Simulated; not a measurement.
Reactions of `Cl[SiH2]Br`.

Program: an electronic-structure code. Geometries: PBE0-D4/def2-TZVP. ΔE: electronic, gas phase. CCSD(T)/CBS adds triple-zeta CCSD(T) − MP2 to the extrapolated MP2 energy (def2 sets, frozen cores). This one scheme is used for every species. For Br, Se outer-core shells are correlated without core-valence functions, which leaves a few kJ/mol of doubt a bond. Scalar relativity is left out up to krypton. One conformer a species, not always the lowest.

Task: Order these by ΔE at CCSD(T)/CBS, lowest first. (An estimate is asked.)
A. `Cl[SiH2]Br` + H₂Se → `Cl[SiH2][SeH]` + HBr
B. `Cl[SiH2]Br` → `Cl[Si]Br` + H₂
C. `Cl[SiH2]Br` + SiH₄ → `[SiH3][SiH2]Br` + HCl
D. `Cl[SiH2]Br` + `OCF` → `FCO[SiH2]Br` + HCl
E. `Cl[SiH2]Br` → `ClBr` + `[SiH2]`
F. `Cl[SiH2]Br` + PH₃ → `P[SiH2]Cl` + HBr

Result: D (-0.4 kJ/mol), A (+34.1 kJ/mol), F (+73.6 kJ/mol), C (+93.8 kJ/mol), B (+162.3 kJ/mol), E (+555.7 kJ/mol).

Largest T1 diagnostic: 0.014, for `[SiH2]`.

Wall-clock times of runs on species here: PBE0-D4/def2-TZVP vibrational analysis (14 runs), 0.15 s to 2.9 min each. They ran on 2 to 4 threads of AMD EPYC 7R13 or Arm Neoverse V1 (where recorded). Some shared hosts; development build.
